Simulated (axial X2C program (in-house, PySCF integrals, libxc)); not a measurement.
## RaS: a run with one poor setting

Calculated with an in-house relativistic program for diatomic molecules. Two-component (2c) means X2C with spin–orbit coupling and atomic mean-field two-electron Coulomb and Gaunt terms. Basis: Ra dyall-v2z [13s15p10d5f], S dyall-v2z [6s7p1d] (cores contracted in-house); Gaussian nuclei, density fitting, unrestricted open shells. Masses: Ra 226.025 u, S 31.972 u.

One setting of this run was spoiled on purpose, so its numbers are not properties of RaS. Level: PBE0, 2c; state Ω = 0 (closed shell).

```
R (Å)  E − E(lowest point) (eV)  SCF iterations
2.311                    1.1366              10
2.417                    0.4733              10
2.497                    0.1878              10
2.576                    0.0395              10
2.656                    0.0000               9
2.749                    0.0605               9
2.842                    0.2049               9
2.961                    0.4683              10
3.107                    0.8502              12
3.320                    1.4440              15
```

Fit: Re 2.649 Å, ωe 365.0 cm⁻¹, residual 3.4 microhartree, De 3.49 eV.

Output at the reference distance:

```
two-component X2C + atomic mean field  PBE0
basis functions 175  fitting functions 974  grid points 300
iter        total energy     max residual
   1     -25398.460757391     6.82e-01
   2     -25398.462519052     7.90e-04
   3     -25398.462522220     5.35e-03
   4     -25398.462526007     7.23e-04
   5     -25398.462526350     2.20e-03
   6     -25398.462527917     8.38e-05
   7     -25398.462527932     8.11e-05
   8     -25398.462527946     1.32e-05
   9     -25398.462527946     2.02e-06
converged
one-electron -35098.46304095  Coulomb 9919.24834164  exact exchange -116.57392630  xc functional -357.12035469  nuclear repulsion 280.52767808  atomic mean-field constant -26.08122572
```

Problem. Which setting was spoiled?
A. too few iterations allowed
B. integration grid too coarse
C. virtual space cut too low
D. an excited determinant was followed
E. density fitting set too sparse

Solution. B. Integration grid too coarse: 30 radial and 6 angular points an atom against the usual 100 and 30 (atoms up to Ar take three quarters of the radial points).

Of two timed runs behind this (inputs of 2 atoms), the shorter needed 7.9 s of wall time and the longer 31 s, on one thread of Arm Neoverse N1. The hosts were shared, so the times are rough.
